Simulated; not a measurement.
Consider the ligand exchange at the Si–O bond: `[SiH3][O][GaH2]` + `CB1CN1` → `CB1CN1[SiH3]` + `[OH][GaH2]`.

Isolated molecules relaxed with PBE0-D4/def2-TZVP; ΔE leaves out vibrations. CCSD(T)/CBS is the MP2 limit (def2-TZVPP, def2-QZVPP) plus CCSD(T) − MP2 in def2-TZVPP, frozen cores. DFT in def2-TZVPP. B3LYP here is the variant with VWN-RPA as its local correlation; programs differ in this. For Ga outer-core shells are correlated without core-valence functions, which leaves a few kJ/mol of doubt a bond. Scalar relativity is left out up to krypton.

```json
{"level": "PBE-D4", "ΔE (kJ/mol)": "21.7", "difference from CCSD(T)/CBS": "-5.1"}
{"level": "r2SCAN-D4", "ΔE (kJ/mol)": "26.3", "difference from CCSD(T)/CBS": "-0.5"}
{"level": "PBE0-D4", "ΔE (kJ/mol)": "25.6", "difference from CCSD(T)/CBS": "-1.2"}
{"level": "ωB97M-V", "ΔE (kJ/mol)": "28.8", "difference from CCSD(T)/CBS": "2.0"}
{"level": "B2PLYP", "ΔE (kJ/mol)": "29.3", "difference from CCSD(T)/CBS": "2.5"}
{"level": "PBE0", "ΔE (kJ/mol)": "27.2", "difference from CCSD(T)/CBS": "0.4"}
{"level": "B3LYP", "ΔE (kJ/mol)": "30.2", "difference from CCSD(T)/CBS": "3.4"}
{"level": "CCSD/def2-TZVPP", "ΔE (kJ/mol)": "30.2", "difference from CCSD(T)/CBS": "3.4"}
{"level": "CCSD(T)/def2-TZVPP", "ΔE (kJ/mol)": "28.2", "difference from CCSD(T)/CBS": "1.4"}
{"level": "MP2/def2-QZVPP", "ΔE (kJ/mol)": "25.9", "difference from CCSD(T)/CBS": "-0.9"}
{"level": "CCSD(T)/CBS", "ΔE (kJ/mol)": "26.8", "difference from CCSD(T)/CBS": "0"}
```

Largest T1 diagnostic among the species: 0.015.

From PBE to PBE0 (25 % exact exchange), in def2-TZVPP and without D4, ΔE moves by +3.8 kJ/mol. In def2-TZVPP, CCSD(T) changes the Hartree–Fock value by −10.1 kJ/mol (the triples alone add −2.1 kJ/mol) and MP2 changes it by −11.8 kJ/mol.

CCSD(T)/CBS has its own doubt, a few kJ/mol and more with outer-core shells, so smaller differences from it don't rank the levels.

Wall times of runs on species here (5 to 13 atoms): PBE-D4/def2-TZVPP single point (4 runs), 1.4 to 2.8 s each; r2SCAN-D4/def2-TZVPP single point (4 runs), 3.2 to 5 s each; B97M-V/def2-TZVPP single point (3 runs), 4.7 to 11 s each; wB97M-V/def2-TZVPP single point (4 runs), 6.5 to 12 s each; PBE0-D4/def2-TZVP relaxation (4 runs), 13 to 43 s each; PBE0-D4/def2-TZVP vibrational analysis (3 runs), 48 s to 2 min each. They ran on 2 to 4 threads of various Arm Neoverse and Intel Xeon processors (where recorded). Some hosts were shared, so the times are rough. The program was a development build.
